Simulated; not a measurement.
All-electron atom: C2+ in 1s1 2s2 3s1 (not the ground configuration). All-electron calculation, scalar-relativistic Kohn-Sham, exchange-only LDA, spin-polarised, spherical densities, finite nucleus; open shells are filled with parallel spins first; Fermi nuclear charge, rms radius 2.4702 fm. Program: a radial shooting solver on a logarithmic mesh with Libxc functionals.

Unscreened Slater integrals over Kohn-Sham orbitals (eV). They are taken over the spin-up orbitals.

| integral | value |
|---|---|
| F0(3s,3s) | 7.5819 |
| F0(3s,2s) | 9.7762 |
| G0(3s,2s) | 0.72818 |
| F0(3s,1s) | 11.100 |
| G0(3s,1s) | 0.43316 |
| F0(2s,2s) | 20.861 |
| F0(2s,1s) | 29.288 |
| G0(2s,1s) | 2.6020 |
| F0(1s,1s) | 100.18 |

Run time: the run behind this took 0.04 s of wall time on one thread of Arm Neoverse V2. The host was shared with other jobs, which can slow a run.
